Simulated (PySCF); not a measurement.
Cl$_{2}$Se, charge +1, doublet, at a GFN2-xTB geometry (a state made from the parent by changing its charge; the spin is typed, not shown lowest).

Input for PySCF:
```python
from pyscf import gto, scf, dft

mol = gto.Mole()
mol.atom = '''
    Se    0.00125977    0.00114573    0.64595924
    Cl    1.04566240    1.26466714   -0.65024613
    Cl   -1.04818193   -1.26695861   -0.64167234
'''
mol.basis = '6-31g*'
mol.charge = 1
mol.spin = 1
mol.verbose = 5
mol.build()

mf = dft.UKS(mol)
mf.xc = 'tpss'
mf.kernel()
```

Question: What does this run give for the nuclear repulsion energy, HOMO energy, <S^2>?

Answer: 
```yaml
nuclear_repulsion_energy: 339.2663 Eh
HOMO energy: -13.22 eV
"<S^2>": 0.751
```

These values belong to the state on which the SCF converged, which isn't shown to be the lowest.
